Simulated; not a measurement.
Problem. Pu4+, configuration [Rn] 5f3 6f1 (not the ground configuration). Calculated with a radial shooting solver on a logarithmic mesh with Libxc functionals: Dirac Kohn-Sham, PBE, spin-unpolarised, spherical densities, finite nucleus; open shells are shared between the two j in proportion to 2j + 1; Fermi nuclear charge, rms radius 5.8948 fm. Some entries of the table are withheld. Estimate them.

| orbital | occ. | eigenvalue (eV) | <1/r> (bohr^-1) |
|---|---|---|---|
| 1s1/2 | 2 | -121922.5 | 127.3 |
| 2s1/2 | 2 | -23002.08 | 32.34 |
| 2p1/2 | 2 | -22225.17 | (1) |
| 2p3/2 | 4 | -17964.55 | (2) |
| 3s1/2 | 2 | -5886.896 | 11.75 |
| 3p1/2 | 2 | (3) | 11.66 |
| 3p3/2 | 4 | (4) | 9.287 |
| 3d3/2 | 4 | (5) | 9.191 |
| 3d5/2 | 6 | (6) | 8.722 |
| 4s1/2 | 2 | -1557.978 | 5.039 |
| 4p1/2 | 2 | -1393.572 | 4.933 |
| 4p3/2 | 4 | -1133.332 | 4.117 |
| 4d3/2 | 4 | -870.1777 | 3.939 |
| 4d5/2 | 6 | -822.6197 | 3.774 |
| 4f5/2 | 6 | -476.5165 | 3.516 |
| 4f7/2 | 8 | -463.8851 | 3.454 |
| 5s1/2 | 2 | -389.4099 | 2.254 |
| 5p1/2 | 2 | -324.2199 | (7) |
| 5p3/2 | 4 | -260.6690 | (8) |
| 5d3/2 | 4 | (9) | 1.627 |
| 5d5/2 | 6 | (10) | 1.565 |
| 6s1/2 | 2 | -96.4972 | 0.9849 |
| 6p1/2 | 2 | -76.1689 | 0.8917 |
| 6p3/2 | 4 | -63.9711 | 0.7744 |
| 5f5/2 | 1.28571 | -51.7229 | (11) |
| 5f7/2 | 1.71429 | -50.3882 | (12) |
| 6d3/2 | 0 | -38.7192 | 0.6009 |
| 6d5/2 | 0 | -37.3843 | 0.5809 |
| 7s1/2 | 0 | -34.4767 | 0.4502 |
| 7p1/2 | 0 | -28.6065 | 0.3995 |
| 7p3/2 | 0 | -25.8779 | 0.3608 |
| 6f5/2 | 0.428571 | -18.1419 | 0.3382 |
| 6f7/2 | 0.571429 | -18.0119 | 0.3354 |
| 7f5/2 | 0 | -10.6835 | 0.2067 |
| 7f7/2 | 0 | -10.6174 | 0.2054 |

Solution. 
(1) 2p1/2 <1/r> (bohr^-1): 32.34
(2) 2p3/2 <1/r> (bohr^-1): 23.36
(3) 3p1/2 eigenvalue (eV): -5527.122
(4) 3p3/2 eigenvalue (eV): -4539.915
(5) 3d3/2 eigenvalue (eV): -3964.401
(6) 3d5/2 eigenvalue (eV): -3766.466
(7) 5p1/2 <1/r> (bohr^-1): 2.145
(8) 5p3/2 <1/r> (bohr^-1): 1.842
(9) 5d3/2 eigenvalue (eV): -164.3460
(10) 5d5/2 eigenvalue (eV): -154.7509
(11) 5f5/2 <1/r> (bohr^-1): 1.112
(12) 5f7/2 <1/r> (bohr^-1): 1.090

Timing: the run behind this took 0.23 s on one thread (processor not recorded).
